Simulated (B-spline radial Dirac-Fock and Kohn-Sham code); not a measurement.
Cm⁴⁺: M5-N67N67 lines in intermediate coupling

System: curium as Cm⁴⁺, configuration [Rn] 5f6, inside a Watson sphere of charge -4 and radius 1.8 Å (a model of the Madelung potential; inside it an electron's potential energy is raised by 32.0 eV).

The computed values come from a radial finite-basis atomic code: Dirac-Fock energy differences between relaxed states, corrected for Breit and QED terms. The two-hole levels come from diagonalising the Coulomb interaction among the jj configurations; intensities are independent-particle Coulomb rates. Kinetic energies are from the vacuum level. No correlation. Open outer shells are spectators and are not coupled to the holes.

| kinetic energy (eV) | J | leading jj holes (weight) | leading LS term (weight) | intensity (%) |
| --- | --- | --- | --- | --- |
| 2956.0 | 0 | N6N6 (0.94) | ¹S0 (0.67) | 0.2 |
| 2969.0 | 2 | N6N6 (0.94) | ¹D2 (0.47) | 1.0 |
| 2974.4 | 4 | N6N6 (0.99) | ³H4 (0.67) | 0.7 |
| 2978.2 | 1 | N6N7 (1.00) | ³P1 (1.00) | 0.3 |
| 2979.9 | 6 | N6N7 (0.97) | ¹I6 (0.95) | 42.8 |
| 2981.7 | 2 | N6N7 (0.91) | ³P2 (0.57) | 1.4 |
| 2986.1 | 0 | N7N7 (0.94) | ³P0 (0.67) | 0.5 |
| 2987.0 | 3 | N6N7 (1.00) | ³F3 (1.00) | 2.8 |
| 2987.5 | 4 | N6N7 (0.99) | ³F4 (0.36) | 6.6 |
| 2989.4 | 5 | N6N7 (1.00) | ³H5 (1.00) | 9.2 |
| 2995.4 | 2 | N7N7 (0.96) | ¹D2 (0.53) | 3.6 |
| 3001.2 | 4 | N7N7 (1.00) | ³F4 (0.60) | 9.2 |
| 3002.7 | 6 | N7N7 (0.97) | ³H6 (0.95) | 21.7 |

The strongest line, by its leading LS label ¹I6, lies at 2979.9 eV. The mean weight of the leading component is 0.97 in jj and 0.73 in LS coupling, so jj labels describe these levels better.
